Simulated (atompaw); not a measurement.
Varying the PAW (atompaw) potential for neptunium (Np)

Base potential:

Np, PAW, made with atompaw 4.2.0.5 (PBEsol, scalar-relativistic). Core [Xe] 4f14 5d10 6s2, reference 5f4 6p6 6d1 7s1.5 7p0.5. Waves: 7s (bound): rc 3.00 bohr; 7s channel at 0.4 Ry: rc 3.00 bohr; 6p (bound): rc 2.50 bohr; 7p (bound): rc 3.00 bohr; 6d (bound): rc 3.00 bohr; 6d channel at 0.25 Ry: rc 3.00 bohr; 5f (bound): rc 1.55 bohr; 5f channel at 0.15 Ry: rc 1.55 bohr. Local part: bessel scheme, radius 2.30 bohr. Core correction: smooth core density matched at 1.95 bohr. Augmentation charge: gaussian compensation charge, radius 2.85 bohr; PAW radius 3.00 bohr; waves and projectors: custom rrkj vanderbiltortho.

Cutoffs, loose and tight: the cutoffs (Ry, on a coarse ladder) from which the occupation-weighted sum of valence levels, in a spherical-Bessel basis at the reference potential, stays within 10 and 1 mRy of its value at 400 Ry. They see the waves, projectors and local potential, not the compensation charge or the core. A dash means not determined.

A true bound ghost makes a file unfit for plane-wave use even where its test errors are small: the radial tests pick states by their node count and pass the ghost by.

| change | outcome | cutoff, loose | cutoff, tight | bound ghosts |
| --- | --- | --- | --- | --- |
| base | generated | 55 Ry | 90 Ry | s |
| augmentation sinc compensation charge, radius 2.85 bohr; PAW radius 3.00 bohr; waves and projectors: custom rrkj vanderbiltortho | generated | 55 Ry | 90 Ry | s |
| wave 7p (bound): rc 3.00 bohr becomes 7p (bound): rc 1.80 bohr | failed: atompaw: The overlap operator has at least one negative eigenvalue! | – | – | – |
| augmentation gaussian compensation charge, radius 2.85 bohr; PAW radius 3.00 bohr; waves and projectors: modrrkj vanderbiltortho | failed: atompaw: The overlap operator has at least one negative eigenvalue! | – | – | – |
| wave 5f channel at 0.15 Ry: rc 1.55 bohr becomes 5f channel at 0.15 Ry: rc 2.46 bohr | generated | 55 Ry | 90 Ry | s |
| core [Rn], valence charge 7; reference 5f4 6d1 7s1.75 7p0.25; waves now 7s (bound): rc 3.00 bohr; 7s channel at 1.1 Ry: rc 3.00 bohr; 7p (bound): rc 3.00 bohr; 7p channel at 0.25 Ry: rc 3.00 bohr; 6d (bound): rc 3.00 bohr; 6d channel at 1.2 Ry: rc 3.00 bohr; 5f (bound): rc 3.00 bohr; 5f channel at 1.4 Ry: rc 3.00 bohr; local potential bessel scheme, radius 2.20 bohr; core correction smooth core density matched at 2.85 bohr; augmentation gaussian compensation charge, radius 2.40 bohr; PAW radius 3.00 bohr; waves and projectors: custom rrkj vanderbiltortho | failed: atompaw: The overlap operator has at least one negative eigenvalue! | – | – | – |
| core correction smooth core density matched at 2.46 bohr | generated, no UPF (negative core plus compensation charge) | 55 Ry | 90 Ry | s |
| augmentation gaussian compensation charge, radius 2.10 bohr; PAW radius 3.00 bohr; waves and projectors: custom rrkj vanderbiltortho | generated | 55 Ry | 90 Ry | s |
| reference 5f4 6p6 6d1 7s2 7p0 | generated | 55 Ry | 90 Ry | s |
| all radii scaled by about 0.74 (s 2.22, p 1.84, d 2.22, f 1.14 bohr); local potential bessel scheme, radius 1.70 bohr; augmentation gaussian compensation charge, radius 2.10 bohr; PAW radius 2.22 bohr; waves and projectors: custom rrkj vanderbiltortho; core correction smooth core density matched at 1.44 bohr | failed: atompaw: The overlap operator has at least one negative eigenvalue! | – | – | – |
| functional LDA (PW92) | generated | 55 Ry | 90 Ry | s |

Run times: 11 timed runs behind this (4 unconverged or failed) lasted 21 to 27 s of wall time each (median 24 s), on one thread (processor not recorded).
